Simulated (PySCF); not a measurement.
Compound: C₈H₁₁BO.
Bonds: C1–B2, B2–C3, B2–C4, C4–C5 (aromatic), C5–C6 (aromatic), C6–C7 (aromatic), C7–O8, C7–C9 (aromatic), C9–C10 (aromatic), C4–C10 (aromatic). Hydrogens: H11, H12, H13 on C1; H14, H15, H16 on C3; H17 on C5; H18 on C6; H19 on O8; H20 on C9; H21 on C10.

Method: PySCF, PBE0-D3(BJ)/def2-SVP geometry optimisation, gas phase; density fitting, grid level 1; the optimiser is geomeTRIC in internal coordinates, started from a GFN2-xTB structure.

At the end of the run (lengths in Å): C3–H14 1.107, C1–H12 1.107, C7–O8 1.344, C1–H13 1.102, C3–H16 1.102, C10–H21 1.093, C9–H20 1.092, C1–B2–C3 117.0°, C1–B2–C4 121.6°, O8–C7–C9 118.0°, C5–C6–C7 119.8°, C1–B2–C4–C5 -1°, H11–C1–B2–C3 -160°, H14–C3–B2–C1 83°.

**Question.** These geometries were met on the way; a selection of coordinates is given. Order them by energy above the end point, lowest first.
A. C3–H14 1.107, C1–H12 1.107, C7–O8 1.346, C1–H13 1.100, C3–H16 1.100, C10–H21 1.092, C9–H20 1.091, C1–B2–C3 118.3°, C1–B2–C4 120.9°, O8–C7–C9 118.0°, C5–C6–C7 119.3°, C1–B2–C4–C5 2°, H11–C1–B2–C3 -150°, H14–C3–B2–C1 95°
B. C3–H14 1.091, C1–H12 1.091, C7–O8 1.360, C1–H13 1.088, C3–H16 1.088, C10–H21 1.080, C9–H20 1.079, C1–B2–C3 119.2°, C1–B2–C4 120.4°, O8–C7–C9 118.5°, C5–C6–C7 120.1°, C1–B2–C4–C5 20°, H11–C1–B2–C3 -147°, H14–C3–B2–C1 95°
C. C3–H14 1.108, C1–H12 1.108, C7–O8 1.343, C1–H13 1.102, C3–H16 1.102, C10–H21 1.095, C9–H20 1.093, C1–B2–C3 119.3°, C1–B2–C4 120.3°, O8–C7–C9 117.8°, C5–C6–C7 119.8°, C1–B2–C4–C5 13°, H11–C1–B2–C3 -146°, H14–C3–B2–C1 97°

**Answer.** A (0.007 eV), C (0.021 eV), B (0.087 eV).

| step | E above end (eV) | rms distance from the end, all atoms (Å) | largest force (eV/Å) | rms shift of all bonds from the end (Å) |
| --- | --- | --- | --- | --- |
| 4 | 0.007 | 0.127 | 0.135 | 0.001 |
| 1 | 0.021 | 0.262 | 0.116 | 0.001 |
| 0 | 0.087 | 0.342 | 0.849 | 0.011 |

Rows stand in the order of the answer.

Run time: the PBE0-D3(BJ)/def2-SVP geometry optimisation behind this (21 atoms in its input) took 11 min on one thread (processor not recorded).
